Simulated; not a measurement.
All-electron atom: Es IV in [Xe] 4f14 5d10 5f10 6s1 6p6 7p1 (not the ground configuration). All-electron calculation, scalar-relativistic Kohn-Sham, LDA (Slater exchange, Perdew-Wang correlation), spin-polarised, spherical densities, point nucleus; open shells are filled with parallel spins first (spin-orbit coupling, left out, can overturn this in heavy ions). Program: a radial shooting solver on a logarithmic mesh with Libxc functionals.

Local quantities along the radius. ELF = 1/(1 + alpha^2) is the electron localisation function; alpha = (tau - tau_W)/tau_unif compares the Pauli kinetic energy density with that of the uniform gas (summed over spins); s = |grad rho|/(2 (3 pi^2)^(1/3) rho^(4/3)) is the reduced gradient. tau is taken from the large components.

| r (bohr) | ELF | alpha | s |
|---|---|---|---|
| 0.001119 | 1.000 | 0.02087 | 0.9126 |
| 0.001313 | 0.999 | 0.02323 | 0.8528 |
| 0.001541 | 0.999 | 0.02618 | 0.8031 |
| 0.001794 | 0.999 | 0.02971 | 0.7644 |
| 0.002106 | 0.999 | 0.03449 | 0.7321 |
| 0.002471 | 0.998 | 0.04080 | 0.7078 |
| 0.0029 | 0.998 | 0.04929 | 0.6913 |
| 0.003403 | 0.996 | 0.06102 | 0.6824 |
| 0.003993 | 0.994 | 0.07764 | 0.6809 |
| 0.004649 | 0.990 | 0.1004 | 0.6861 |
| 0.005455 | 0.982 | 0.1360 | 0.6984 |
| 0.006402 | 0.965 | 0.1908 | 0.7165 |
| 0.007512 | 0.929 | 0.2771 | 0.7378 |
| 0.008816 | 0.854 | 0.4134 | 0.7564 |
| 0.01026 | 0.729 | 0.6100 | 0.7613 |
| 0.01204 | 0.555 | 0.8960 | 0.7357 |
| 0.01413 | 0.406 | 1.211 | 0.6596 |
| 0.01659 | 0.337 | 1.402 | 0.5336 |
| 0.01946 | 0.361 | 1.331 | 0.3974 |
| 0.02266 | 0.460 | 1.083 | 0.3091 |
| 0.02659 | 0.603 | 0.8120 | 0.2821 |
| 0.0312 | 0.711 | 0.6381 | 0.3096 |
| 0.03662 | 0.748 | 0.5805 | 0.3680 |
| 0.04297 | 0.704 | 0.6479 | 0.4344 |
| 0.05003 | 0.577 | 0.8562 | 0.4745 |
| 0.05871 | 0.411 | 1.197 | 0.4421 |
| 0.06889 | 0.351 | 1.361 | 0.3185 |
| 0.08085 | 0.446 | 1.114 | 0.2113 |
| 0.09487 | 0.614 | 0.7935 | 0.2132 |
| 0.1113 | 0.700 | 0.6549 | 0.2954 |
| 0.1296 | 0.651 | 0.7326 | 0.3948 |
| 0.1521 | 0.456 | 1.093 | 0.4409 |
| 0.1785 | 0.319 | 1.461 | 0.3188 |
| 0.2095 | 0.425 | 1.162 | 0.1674 |
| 0.2458 | 0.636 | 0.7563 | 0.1886 |
| 0.2862 | 0.714 | 0.6328 | 0.3063 |
| 0.3358 | 0.638 | 0.7527 | 0.4590 |
| 0.3941 | 0.412 | 1.194 | 0.5471 |
| 0.4625 | 0.294 | 1.549 | 0.4110 |
| 0.5427 | 0.456 | 1.093 | 0.2552 |
| 0.6318 | 0.629 | 0.7679 | 0.2906 |
| 0.7414 | 0.624 | 0.7757 | 0.4009 |
| 0.8701 | 0.513 | 0.9746 | 0.4902 |
| 1.021 | 0.427 | 1.159 | 0.5190 |
| 1.198 | 0.438 | 1.132 | 0.5329 |
| 1.395 | 0.494 | 1.012 | 0.6130 |
| 1.637 | 0.501 | 0.9977 | 0.8072 |
| 1.921 | 0.381 | 1.273 | 1.132 |
| 2.254 | 0.159 | 2.302 | 1.549 |
| 2.645 | 0.054 | 4.185 | 1.701 |
| 3.104 | 0.089 | 3.202 | 1.329 |
| 3.614 | 0.269 | 1.649 | 1.335 |
| 4.241 | 0.383 | 1.270 | 1.986 |
| 4.977 | 0.274 | 1.629 | 3.345 |
| 5.84 | 0.101 | 2.983 | 6.094 |
| 6.854 | 0.018 | 7.452 | 12.31 |
| 7.979 | 0.002 | 23.98 | 27.14 |
| 9.363 | 0.000 | 116.2 | 72.91 |

On this mesh the ELF has minima near r = 0.017, 0.069, 0.18, 0.46, 1.0, 2.6 bohr, which separate the shells, and maxima near 0.037 (0.75), 0.11 (0.70), 0.29 (0.71), 0.63 (0.63), 1.6 (0.50), 4.2 (0.38).

Self-consistent cycle (total energy in hartree, residual of the potential): 1: -33781.64013, 3e+01; 2: -33807.38301, 1e+01; 3: -33811.03417, 2e+00; 4: -33810.22648, 1e+00; 5: -33810.39551, 3e-01; 6: -33810.41329, 6e-02; 7: -33810.41486, 5e-03; 8: -33810.41488, 4e-03; 9: -33810.41493, 4e-04; 10: -33810.41493, 2e-04; 11: -33810.41493, 1e-05; 12: -33810.41493, 4e-07; 13: -33810.41493, 2e-07; 14: -33810.41493, 5e-08; 15: -33810.41493, 1e-08.

The run behind this took 0.53 s on one thread (processor not recorded).
